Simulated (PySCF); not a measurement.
Someone meant to run MP2/3-21G in PySCF on C₂F₃, charge +1, singlet, at a GFN2-xTB geometry (a state made from the parent by changing its charge).

Input for PySCF:
```python
from pyscf import gto, scf, mp

mol = gto.M(
    atom='''
F     1.15534573   -0.27859123    1.65921878
C     0.64791534   -0.21945991    0.54912857
C    -0.30479253    0.09007091   -0.33774232
F    -0.22913886    1.14836299   -1.06021752
F    -1.15495540   -0.78351243   -0.73992543
''',
    basis='3-21g',
    charge=1,
    verbose=4,
    spin=1,
)

mf = scf.RHF(mol)
mf.kernel()

pt = mp.MP2(mf)
pt.kernel()
print('E(MP2) = %.10f' % pt.e_tot)
```

The log (banner, timings and long lists left out):

```
Traceback (most recent call last):
  File "input.py", line 3, in <module>
  File "site-packages/pyscf/gto/mole.py", line 119, in M
  File "site-packages/pyscf/gto/mole.py", line 2604, in build
  File "site-packages/pyscf/gto/mole.py", line 2392, in nelec
RuntimeError: Electron number 38 and spin 1 are not consistent
Note mol.spin = 2S = Nalpha - Nbeta, not 2S+1
```

**Question.** Find the mistake and give the fix.

**Answer.** spin was given the multiplicity 2S+1, but PySCF reads 2S. The program stops before any SCF cycle: `RuntimeError: Electron number 38 and spin 1 are not consistent`. Mend: spin=0.
```diff
     charge=1,
-    spin=1,
 )
```
The mended run converges to -372.03089 Eh.
